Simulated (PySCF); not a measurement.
C2H10AsGaO.
Numbering: `[CH3:1][CH2:2][O:3][GaH2-:4][AsH3+:5]`

A calculation gives these core lines: C 1s: 290.37 (area 1), 291.57 (area 1) eV; O 1s: 536.33 eV.

Computed with PySCF, delta-SCF UKS SCAN, pcX-2 on the ionised atom, pcseg-1 elsewhere, spin-free X2C. Isolated species at its PBE0-D3(BJ)/def2-SVP geometry (one conformer only).

(1) Assign the C 1s lines to atoms.

## Answers

(1) 290.37 eV: C1 (methyl carbon); 291.57 eV: C2 (sp3 carbon bound to oxygen). The listed C 1s values span 1.20 eV, from C1 (bonded to C and 3 H) to C2 (bonded to O, C and 2 H). Summing the Pauling electronegativity differences to the bonded atoms, each weighted by its formal bond order, gives -1.05 for the lowest site and +0.19 for the highest.

Bonded neighbours of each site: C1: C and 3 H; C2: O, C and 2 H; O3: C and Ga.

Which photon energy gives electrons from C 1s of C2 a kinetic energy of 100 eV, and what is their de Broglie wavelength?

hν = 291.57 + 100 = 391.57 eV, recoil neglected; λ = 12.264 Å/√(E/eV) = 1.23 Å.

No level of arsenic or gallium is listed.

Conformer computed: `[CH3:1][CH2:2][O:3][GaH2-:4][AsH3+:5]`: C1–C2–O3–Ga4 16°, C2–O3–Ga4–As5 -99°.

Timing: the PySCF run behind this (15 atoms in its input) took 33 s on one thread (processor not recorded).
